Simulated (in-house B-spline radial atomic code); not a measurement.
Inner levels of berkelium as electrons are removed. A shift is the extra binding of the orbital against the neutral atom ([Rn] 5f9 7s2). Computed with a B-spline radial code for spherical atoms: non-relativistic Hartree-Fock, average of the configuration, point nuclei.

This level leaves out relativity, spin-orbit splitting included, which matters for heavy ions.

```csv
ion,configuration,shift of 3d (eV),shift of 3s (eV),shift of 4p (eV),radius of 3d (bohr),radius of 3s (bohr),radius of 4p (bohr),Σ<r²> (bohr²),change of density at nucleus (bohr⁻³)
Bk,[Rn] 5f9 7s2,0,0,0,0.13225,0.16119,0.33833,114.77,-
Bk+,[Rn] 5f9 7s1,5.4514,5.4476,5.4492,0.13225,0.16119,0.33833,79.498,-3.951
Bk2+,[Rn] 5f9,12.046,12.034,12.039,0.13225,0.16119,0.33833,56.633,-12.141
Bk3+,[Rn] 5f8,29.746,29.8,29.706,0.13225,0.16119,0.33831,52.165,3.612
Bk4+,[Rn] 5f7,49.092,49.215,48.956,0.13225,0.16119,0.33828,48.416,21.192
Bk5+,[Rn] 5f6,69.924,70.116,69.618,0.13225,0.16119,0.33824,45.182,40.365
Bk6+,[Rn] 5f5,92.127,92.389,91.573,0.13225,0.16118,0.3382,42.338,61.023
Bk7+,[Rn] 5f4,115.62,115.95,114.73,0.13225,0.16118,0.33814,39.799,83.08
```

Run times: 8 timed runs behind this took 0.1 to 0.24 s of wall time each (median 0.15 s), on one thread (processor not recorded).
